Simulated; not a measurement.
Input (RI-MP2/def2-QZVPP): A basis named .json is the Basis Set Exchange file of that set.

Input:
```yaml
crystal:
  periodic: [false, false, false]
  atoms:
    - {symbol: Se, position_ang: [-0.00864249, -0.00762434, 0.27906957]}
    - {symbol: Cl, position_ang: [1.43397138, 1.69849167, -0.18873320]}
    - {symbol: Cl, position_ang: [-1.41668640, -1.68324300, -0.36940595]}
basis:
  gaussian:
    orbitals: def2-QZVPP.json
    fitting: {mean_field: def2-universal-jkfit, correlation: def2-QZVPP-RIFIT.json}
magnetization: {spin_polarized: true, initial_magnetization: 2}
correlation: {method: mp2, electrons: outside_noble_gas}
```

End of the output:

```
WARN dft: RAYON_NUM_THREADS=1 ignored (pool sized by the plan → 1); use --threads N
Functional definition: HF
integrals: 0.26 GiB planned
522 factors; integrals over basis functions are off by at most 1.5e0 eV
632 factors; integrals over basis functions are off by at most 1.2e1 eV
mean field: 0.94 GiB planned
mean field evaluation 1: about -90310.4937 eV, gradient 1.4e1 eV
mean field evaluation 2: about -90311.4294 eV, gradient 9.9e0 eV
mean field evaluation 4: about -90311.9484 eV, gradient 1.3e0 eV
mean field evaluation 8: about -90312.0011 eV, gradient 3.7e-2 eV
mean field evaluation 16: about -90311.9771 eV, gradient 1.5e0 eV
mean field -90312.00111872 eV, -3318.9048254401 hartree, gradient 1.5e-6 eV, S^2 2.030637; 2 other end points of the search recorded, 0 dependent functions left out
24 core orbitals not correlated
reference -90312.00111872 eV, -3318.9048254401 hartree; 11, 9 occupied and 194, 196 virtual orbitals, 632 factors
second order -15.45066034 eV of doubles, -0.00000000 eV of singles
Total energy: -90327.45177906 eV, -3319.4726267347 hartree
```
